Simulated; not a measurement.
Results of the Gaussian-basis code of the program.

A structure relaxed at PBE0-D4/def2-TZVP, charge 0, multiplicity 1:

Cartesian coordinates in Å:
```
C -2.071 -0.496 -0.417
C -0.991 0.134 -1.286
Ge 0.803 -0.576 -0.915
C 1.260 -0.327 0.979
C 1.190 1.129 1.422
H -3.061 -0.093 -0.649
H -2.118 -1.580 -0.559
H -1.889 -0.316 0.646
H -1.203 -0.029 -2.346
H -0.961 1.217 -1.140
H 1.845 0.154 -1.792
H 0.839 -2.080 -1.267
H 0.581 -0.945 1.573
H 2.263 -0.732 1.137
H 1.458 1.242 2.476
H 0.184 1.540 1.297
H 1.871 1.757 0.842
```

(1) Give its formula and SMILES.

(2) Point group (tolerance 0.08 Å, 0.16 Å for H)?

(3) Summarise the bond lengths by kind.

Results:

(1) C4H12Ge, `C[CH2][GeH2][CH2]C`.

(2) C2.

(3) 2 × C–C 1.523 Å; 10 × C–H 1.093 to 1.094 Å; 2 × C–Ge 1.964 Å; 2 × Ge–H 1.546 Å.

Wall time of a run on this molecule (17 atoms): PBE0-D4/def2-TZVP relaxation, 53 s. It ran on 4 threads of Arm Neoverse V2. The host was shared, so the time is rough. The program was a development build.
